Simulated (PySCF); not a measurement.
**How the electrostatic solvation energy scales with the dielectric constant**

System: H₆GeN₂O₂ (SMILES [NH2][Ge]([NH2])([OH])[OH]), singlet, geometry from GFN2-xTB. Level: PBE/6-31G in PySCF. Sums are taken with unrounded values, so a last digit can differ.

IEF-PCM at a fixed geometry gives E(solvent) - E(gas) = -16.16 kcal/mol in dimethylsulfoxide (ε = 46.826). Other solvents: acetonitrile (ε = 35.688), toluene (ε = 2.3741).

### Question
Estimate the other solvents by scaling with f(ε) = (ε - 1)/(2ε + 1) (Onsager, for a dipole).

### Answer
f = 0.4842 for dimethylsulfoxide; each estimate is -16.16 × f(ε)/0.4842.
| solvent | f(ε) | estimate (kcal/mol) | IEF-PCM run (kcal/mol) |
|---|---|---|---|
| acetonitrile | 0.4793 | -16.00 | -15.97 |
| toluene | 0.2390 | -7.98 | -7.47 |
The scaling leaves out higher multipoles, the cavity's shape and the solute's polarisation. Cavity and dispersion terms are in neither column.
